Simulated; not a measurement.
Trial structure: C2H3O2 (charge -1), drawn as CC(=O)[O-].

```xyz
7

O      1.5459     1.0600     0.4495
C     -0.6633    -0.0357     0.0654
O      1.4122    -0.8938    -0.7396
C      0.8196     0.0038    -0.0854
H     -1.0070    -1.0853     0.1810
H     -0.9688     0.5423     0.9627
H     -1.1386     0.4087    -0.8336
```
Charge -1, spin multiplicity 1.

Level of theory: PBE0-D3(BJ)/def2-TZVPD, restricted as run.

After 8 energy evaluations the energy has fallen by 13.3 kcal/mol and the intended bonds are there. The end point (C1): very flat minimum (lowest mode 19 cm⁻¹; its symmetry is not resolved).

Final geometry:
Distances (Å): O1–C4 1.249, C2–C4 1.551, C2–H5 1.093, C2–H6 1.093, C2–H7 1.096, O3–C4 1.250; angles (°): C4–C2–H5 110.7, C4–C2–H6 111.4, C4–C2–H7 108.5, H5–C2–H6 110.4, H5–C2–H7 107.4, H6–C2–H7 108.3, O1–C4–C2 115.9, O1–C4–O3 128.8, C2–C4–O3 115.3.

Bonds are judged by distance (1.2 times the sum of covalent radii, 1.32 for bridging hydrogen, 1.5 where pieces are held stiffly; atoms across a flat four-ring of two O, N, S or halogen bridges, and doubly bridged s-block atoms, are not joined).
